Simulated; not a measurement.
All-electron atom: neutral californium in [Rn] 5f10 7s1.5 6f0.5 (fractional occupations, a model configuration). Calculated with a radial shooting solver on a logarithmic mesh with Libxc functionals: Dirac Kohn-Sham, PBE, spin-unpolarised, spherical densities, point nucleus; open shells fill j = l - 1/2 first.

Spin-orbit splittings of the eigenvalues, e(l+1/2) - e(l-1/2), with zeta = 2 splitting/(2l+1) and mean radii in bohr:

| shell | occ. | splitting (eV) | zeta (eV) | <r> j=l-1/2 | <r> j=l+1/2 |
|---|---|---|---|---|---|
| 2p | 6 | 5273 | 3516 | 0.04099 | 0.05209 |
| 3p | 6 | 1235 | 823.6 | 0.1249 | 0.1448 |
| 3d | 10 | 240.6 | 96.23 | 0.1244 | 0.1301 |
| 4p | 6 | 332.2 | 221.5 | 0.2858 | 0.3240 |
| 4d | 10 | 59.52 | 23.81 | 0.3183 | 0.3293 |
| 4f | 14 | 16.31 | 4.660 | 0.3132 | 0.3185 |
| 5p | 6 | 84.35 | 56.23 | 0.6090 | 0.6898 |
| 5d | 10 | 12.50 | 5.002 | 0.7584 | 0.7863 |
| 5f | 10 | 1.605 | 0.4585 | 1.182 | 1.234 |
| 6p | 6 | 12.88 | 8.587 | 1.462 | 1.742 |

Empty levels of this run are not shown, since the potential may be unsettled where no density lies.

Cost: the calculation behind this took 0.68 s (wall time) on one thread (processor not recorded).
